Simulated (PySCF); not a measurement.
**$^{17}$O chemical shifts**

[PySCF: geometry from GFN2-xTB; σ from GIAO-PBE0/pcSseg-1; one computed conformer; averaged over atoms made equivalent by symmetry, fast rotation or ring inversion; non-relativistic; no solvent]

Shieldings were converted by a linear fit to measured shifts: $^{17}$O: δ = 266.70 − 0.911σ (rms 10.7 ppm, 155 shifts, 12.2 ppm with the 3 outliers that the fit left out vs liquid water, solution or neat liquid). A few per cent of atoms miss by over 2 rms, more outside the fitted compound classes.

Question: Give the $^{17}$O shifts of `CCCC(=O)F`, `O=CN[C@@H]1C=C[C@@H]1C(F)F`, `CNC(=O)[C@H](C)OC(C)C`, `O=C([SiH3])O[SiH2][SiH3]`.

Answer: 
| compound | environment | δ (ppm) |
| --- | --- | --- |
| CCCC(=O)F | carbonyl oxygen | 369.3 |
| O=CN[C@@H]1C=C[C@@H]1C(F)F | amide-type carbonyl oxygen | 345.8 |
| [CH3:1][NH:2][C:3](=[O:4])[C@H:5]([CH3:6])[O:7][CH:8]([CH3:9])[CH3:10] | O4: amide-type carbonyl oxygen | 319.0 |
| [CH3:1][NH:2][C:3](=[O:4])[C@H:5]([CH3:6])[O:7][CH:8]([CH3:9])[CH3:10] | O7: ether oxygen | 43.7 |
| [O:1]=[C:2]([SiH3:3])[O:4][SiH2:5][SiH3:6] | O1: carbonyl oxygen | 431.3 |
| [O:1]=[C:2]([SiH3:3])[O:4][SiH2:5][SiH3:6] | O4: oxygen bonded to C, Si | 165.1 |

In solution the two oxygens of a carboxylic acid give one averaged line by proton exchange, and hydrogen bonding shields acid and N–H amide carbonyl oxygens by tens of ppm; neither is in these numbers.

Time and hardware: 4 timed runs behind this (PBE0/pcSseg-1 NMR shielding; inputs of 13 to 25 atoms) took 9.8 s to 1.9 min of wall time each, on one thread of Arm Neoverse V2 or Intel Xeon at 2.5 GHz (where recorded). Some hosts were shared with other jobs, which can slow a run.
